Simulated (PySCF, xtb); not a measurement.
Ge(H)2(Et)(OH) (C₂H₈GeO), SMILES [GeH2]([OH])[CH2]C.

GFN2-xTB (xtb) at its own geometry gives an orbital gap of 8.28 eV and a dipole moment of 2.30 D.

Geometry optimised at PBE-D3(BJ)/def2-SVP. The structure was generated by enumeration, and PubChem lists no compound with its InChIKey, so it may never have been made. Other conformers were not sampled.

What does PBE/def2-TZVP run with PySCF give? (Estimate from the structure and the level; the computed values follow.)

gap 5.84 eV (levels -6.42 and -0.57 eV), dipole 1.84 D.
